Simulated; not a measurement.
Cartesian coordinates in Å:
```
C -0.6507 1.0116 0.7575
C -0.2438 -0.0639 0.0544
N -1.0999 -1.0713 -0.3404
Al 1.6712 -0.0946 -0.2928
H -1.6931 1.1840 1.0250
H 0.0637 1.7508 1.0985
H -0.8127 -1.6590 -1.1025
H -2.0908 -0.8817 -0.3248
H 2.2991 -1.2328 -1.2115
H 2.5571 1.0569 0.3367
```

Total charge 0; spin multiplicity 1.

Q: List the r2SCAN/def2-TZVPP orbital energies in eV. (An estimate is asked.)

A: the program gave: Occupied: -1516.77, -385.50, -273.47, -272.54, -110.31, -70.68, -70.41, -70.40, -23.75, -18.89, -14.61, -13.32, -11.82, -10.23, -9.63, -8.71, -7.48, -7.02, -5.21. Lowest empty: -1.97, 0.34, 0.59, 0.94, 1.58, 2.13, 3.25, 3.38.
